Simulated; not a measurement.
Relaxation of [disilicic acid]+ (multiplicity 2). Method: PBE0/def2-SVP, unrestricted.

Input:
```yaml
crystal:
  periodic: [false, false, false]
  atoms:
    - { symbol: O, position_ang: [2.7878, 0.4107, 0.6428] }
    - { symbol: Si, position_ang: [1.4528, -0.4107, 0.3416] }
    - { symbol: O, position_ang: [1.6499, -1.3429, -1.0071] }
    - { symbol: O, position_ang: [1.121, -1.3716, 1.583] }
    - { symbol: O, position_ang: [0.2843, 0.6708, 0.0341] }
    - { symbol: Si, position_ang: [-1.2786, 0.4624, -0.283] }
    - { symbol: O, position_ang: [-1.7457, 1.8045, -1.1466] }
    - { symbol: O, position_ang: [-1.49, -0.8641, -1.1036] }
    - { symbol: O, position_ang: [-2.2254, 0.4689, 1.0729] }
    - { symbol: H, position_ang: [3.1592, 0.98, -0.0609] }
    - { symbol: H, position_ang: [0.8773, -1.7691, -1.3164] }
    - { symbol: H, position_ang: [1.1672, -0.9955, 2.4719] }
    - { symbol: H, position_ang: [-1.1692, 2.1107, -1.8481] }
    - { symbol: H, position_ang: [-2.3156, -1.3303, -0.9988] }
    - { symbol: H, position_ang: [-2.275, 1.1761, 1.6182] }
basis:
  gaussian: { orbitals: def2-SVP }
hamiltonian:
  xc: pbe0
total_charge: 1
magnetization:
  spin_polarized: true
  initial_magnetization: 1
relax:
  f_tol: 0.004
  max_steps: 150
  escape_saddle: false
```

Output:

```
[...]
mean field: 2.16 GiB planned
mean field -30144.93753828 eV, -1107.8060215591 hartree, gradient 2.0e-5 eV, S^2 0.756756; 0 other end points of the search recorded, 0 dependent functions left out
the calculation of the forces begins
reference -30144.93756929 eV, -1107.8060226989 hartree; 45, 44 occupied and 119, 120 virtual orbitals, 1630 factors
relax step  18: F+E_penalty+E_count = -30144.93753828 eV  Δ(F+E_penalty+E_count) = -1.731e-3 eV  max|allowed force component| = 1.076e-1 eV/Å  Δτ_max = 0.0484 Å  (42 SCF iters, accepted)
these checks for a lower state are left out or cut short: starts, cluster_reference, orbital_swaps, neighbouring_geometries, increment
integrals: 0.17 GiB planned
1630 factors; integrals over basis functions are off by at most 7.9e-4 eV
mean field: 2.16 GiB planned
mean field -30144.93774218 eV, -1107.8060290524 hartree, gradient 2.2e-5 eV, S^2 0.756777; 0 other end points of the search recorded, 0 dependent functions left out
the calculation of the forces begins
reference -30144.93777321 eV, -1107.8060301928 hartree; 45, 44 occupied and 119, 120 virtual orbitals, 1630 factors
relax step  19: F+E_penalty+E_count = -30144.93774218 eV  Δ(F+E_penalty+E_count) = -2.039e-4 eV  max|allowed force component| = 1.060e-1 eV/Å  Δτ_max = 0.0067 Å  (37 SCF iters, accepted)
these checks for a lower state are left out or cut short: starts, cluster_reference, orbital_swaps, neighbouring_geometries, increment
integrals: 0.17 GiB planned
1630 factors; integrals over basis functions are off by at most 8.2e-4 eV
mean field: 2.16 GiB planned
mean field -30144.93835834 eV, -1107.8060516959 hartree, gradient 3.2e-5 eV, S^2 0.756684; 0 other end points of the search recorded, 0 dependent functions left out
the calculation of the forces begins
reference -30144.93838930 eV, -1107.8060528336 hartree; 45, 44 occupied and 119, 120 virtual orbitals, 1630 factors
relax step  20: F+E_penalty+E_count = -30144.93835834 eV  Δ(F+E_penalty+E_count) = -6.162e-4 eV  max|allowed force component| = 9.682e-2 eV/Å  Δτ_max = 0.0274 Å  (39 SCF iters, accepted)
these checks for a lower state are left out or cut short: starts, cluster_reference, orbital_swaps, neighbouring_geometries, increment
integrals: 0.17 GiB planned
1630 factors; integrals over basis functions are off by at most 8.2e-4 eV
mean field: 2.16 GiB planned
mean field -30144.93900804 eV, -1107.8060755720 hartree, gradient 3.0e-5 eV, S^2 0.756695; 0 other end points of the search recorded, 0 dependent functions left out
the calculation of the forces begins
reference -30144.93903902 eV, -1107.8060767104 hartree; 45, 44 occupied and 119, 120 virtual orbitals, 1630 factors
relax step  21: F+E_penalty+E_count = -30144.93900804 eV  Δ(F+E_penalty+E_count) = -6.497e-4 eV  max|allowed force component| = 3.676e-2 eV/Å  Δτ_max = 0.0091 Å  (38 SCF iters, accepted)
these checks for a lower state are left out or cut short: starts, cluster_reference, orbital_swaps, neighbouring_geometries, increment
integrals: 0.17 GiB planned
1630 factors; integrals over basis functions are off by at most 8.2e-4 eV
mean field: 2.16 GiB planned
mean field evaluation 224: about -30144.9397 eV, gradient 1.6e-3 eV
mean field -30144.93923898 eV, -1107.8060840589 hartree, gradient 2.3e-5 eV, S^2 0.756685; 0 other end points of the search recorded, 0 dependent functions left out
the calculation of the forces begins
reference -30144.93926999 eV, -1107.8060851983 hartree; 45, 44 occupied and 119, 120 virtual orbitals, 1630 factors
relax step  22: F+E_penalty+E_count = -30144.93923898 eV  Δ(F+E_penalty+E_count) = -2.309e-4 eV  max|allowed force component| = 2.406e-2 eV/Å  Δτ_max = 0.0119 Å  (38 SCF iters, accepted)
these checks for a lower state are left out or cut short: starts, cluster_reference, orbital_swaps, neighbouring_geometries, increment
integrals: 0.17 GiB planned
1630 factors; integrals over basis functions are off by at most 8.2e-4 eV
mean field: 2.16 GiB planned
mean field -30144.93936148 eV, -1107.8060885607 hartree, gradient 3.3e-5 eV, S^2 0.756675; 0 other end points of the search recorded, 0 dependent functions left out
the calculation of the forces begins
reference -30144.93939250 eV, -1107.8060897005 hartree; 45, 44 occupied and 119, 120 virtual orbitals, 1630 factors
relax step  23: F+E_penalty+E_count = -30144.93936148 eV  Δ(F+E_penalty+E_count) = -1.225e-4 eV  max|allowed force component| = 1.634e-2 eV/Å  Δτ_max = 0.0126 Å  (37 SCF iters, accepted)
these checks for a lower state are left out or cut short: starts, cluster_reference, orbital_swaps, neighbouring_geometries, increment
integrals: 0.17 GiB planned
1630 factors; integrals over basis functions are off by at most 8.2e-4 eV
mean field: 2.16 GiB planned
mean field -30144.93942432 eV, -1107.8060908699 hartree, gradient 2.2e-5 eV, S^2 0.756666; 0 other end points of the search recorded, 0 dependent functions left out
the calculation of the forces begins
reference -30144.93945533 eV, -1107.8060920097 hartree; 45, 44 occupied and 119, 120 virtual orbitals, 1630 factors
relax step  24: F+E_penalty+E_count = -30144.93942432 eV  Δ(F+E_penalty+E_count) = -6.283e-5 eV  max|allowed force component| = 1.014e-2 eV/Å  Δτ_max = 0.0112 Å  (38 SCF iters, accepted)
these checks for a lower state are left out or cut short: starts, cluster_reference, orbital_swaps, neighbouring_geometries, increment
integrals: 0.17 GiB planned
1630 factors; integrals over basis functions are off by at most 8.3e-4 eV
mean field: 2.16 GiB planned
mean field -30144.93944563 eV, -1107.8060916532 hartree, gradient 2.5e-5 eV, S^2 0.756665; 0 other end points of the search recorded, 0 dependent functions left out
the calculation of the forces begins
reference -30144.93947665 eV, -1107.8060927930 hartree; 45, 44 occupied and 119, 120 virtual orbitals, 1630 factors
relax step  25: F+E_penalty+E_count = -30144.93944563 eV  Δ(F+E_penalty+E_count) = -2.132e-5 eV  max|allowed force component| = 5.597e-3 eV/Å  Δτ_max = 0.0059 Å  (35 SCF iters, accepted)
these checks for a lower state are left out or cut short: starts, cluster_reference, orbital_swaps, neighbouring_geometries, increment
integrals: 0.17 GiB planned
1630 factors; integrals over basis functions are off by at most 8.3e-4 eV
mean field: 2.16 GiB planned
mean field -30144.93945458 eV, -1107.8060919821 hartree, gradient 1.5e-5 eV, S^2 0.756664; 0 other end points of the search recorded, 0 dependent functions left out
the calculation of the forces begins
reference -30144.93948560 eV, -1107.8060931220 hartree; 45, 44 occupied and 119, 120 virtual orbitals, 1630 factors
relax step  26: F+E_penalty+E_count = -30144.93945458 eV  Δ(F+E_penalty+E_count) = -8.951e-6 eV  max|allowed force component| = 3.664e-3 eV/Å  Δτ_max = 0.0045 Å  (33 SCF iters, accepted)
integrals: 0.17 GiB planned
1630 factors; integrals over basis functions are off by at most 8.3e-4 eV
mean field: 2.16 GiB planned
mean field evaluation 256: about -30144.8391 eV, gradient 5.1e0 eV
mean field -30144.93945458 eV, -1107.8060919821 hartree, gradient 1.5e-5 eV, S^2 0.756664; 3 other end points of the search recorded, 0 dependent functions left out
the calculation of the forces begins
reference -30144.93948560 eV, -1107.8060931220 hartree; 45, 44 occupied and 119, 120 virtual orbitals, 1630 factors
Total energy: -30144.93948560 eV, -1107.8060931220 hartree
Atom 0 at     3.021337     0.265983     0.664461 Å, force    -0.001301    -0.001126     0.000824 eV/Å
Atom 1 at     1.548699    -0.333056     0.516659 Å, force     0.000439     0.001088     0.001944 eV/Å
Atom 2 at     1.261875    -1.066211    -1.024064 Å, force     0.002449    -0.001642    -0.000905 eV/Å
Atom 3 at     1.107408    -1.321368     1.696967 Å, force    -0.000785     0.002249    -0.001267 eV/Å
Atom 4 at     0.351041     0.717868     0.045959 Å, force     0.000907     0.000233     0.000654 eV/Å
Atom 5 at    -1.323590     0.572006    -0.298897 Å, force     0.000642    -0.002741     0.001424 eV/Å
Atom 6 at    -1.797601     1.767798    -1.266297 Å, force    -0.001128    -0.001507     0.002951 eV/Å
Atom 7 at    -1.256687    -0.955161    -0.966851 Å, force     0.000057     0.000472     0.000361 eV/Å
Atom 8 at    -2.158665     0.550624     1.079610 Å, force     0.001333    -0.000109    -0.001505 eV/Å
Atom 9 at     3.443033     0.908014     0.082807 Å, force     0.000426     0.000968    -0.001353 eV/Å
Atom 10 at     0.288040    -1.359340    -1.124505 Å, force    -0.002340     0.001962    -0.001291 eV/Å
Atom 11 at     1.671968    -1.556809     2.442893 Å, force     0.000162    -0.001274     0.000868 eV/Å
Atom 12 at    -1.421038     1.984227    -2.124799 Å, force     0.001460     0.001287    -0.003664 eV/Å
Atom 13 at    -2.055890    -1.484951    -1.088248 Å, force    -0.001204    -0.000250     0.000143 eV/Å
Atom 14 at    -2.679931     1.310275     1.364306 Å, force    -0.001118     0.000389     0.000816 eV/Å
Dipole moment:     0.117085    -0.015072    -0.248373 e Å
```

Vibrations at the relaxed geometry, end of the output:

```
Atom 8 at    -2.158666     0.550624     1.079610 Å, force     0.001414     0.000010    -0.001432 eV/Å
Atom 9 at     3.443033     0.908014     0.082807 Å, force     0.000456     0.000980    -0.001359 eV/Å
Atom 10 at     0.288040    -1.359340    -1.124505 Å, force    -0.002399     0.001332    -0.002415 eV/Å
Atom 11 at     1.671968    -1.556809     2.442893 Å, force     0.000197    -0.001200     0.000823 eV/Å
Atom 12 at    -1.421038     1.984228    -2.124799 Å, force     0.001449     0.001283    -0.003662 eV/Å
Atom 13 at    -2.055890    -1.484951    -1.088248 Å, force    -0.001205    -0.000255     0.000173 eV/Å
Atom 14 at    -2.679931     1.310275     1.364306 Å, force    -0.001113     0.000408     0.000819 eV/Å
Dipole moment:     0.117086    -0.015074    -0.248374 e Å
Vibrations: 56.10 64.18 119.73 150.82 182.28 226.18 243.43 245.32 286.37 288.41 301.92 310.57 316.83 335.30 346.08 375.46 388.13 440.43 517.30 644.43 672.17 701.56 717.34 748.91 802.03 811.70 901.72 957.73 1012.43 1047.03 1074.45 1089.93 1139.04 2893.80 3877.76 3907.37 3911.11 3923.53 3939.65 cm⁻¹, zero-point energy 2.477735 eV
```

Outcome: the intended bonds are there; minimum. No other multiplicity that converged ends lower. <S²> = 0.76. Bonds are judged by distance (1.2 times the sum of covalent radii, 1.32 for bridging hydrogen, 1.5 where pieces are held stiffly; atoms across a flat four-ring of two O, N, S or halogen bridges, and doubly bridged s-block atoms, are not joined).
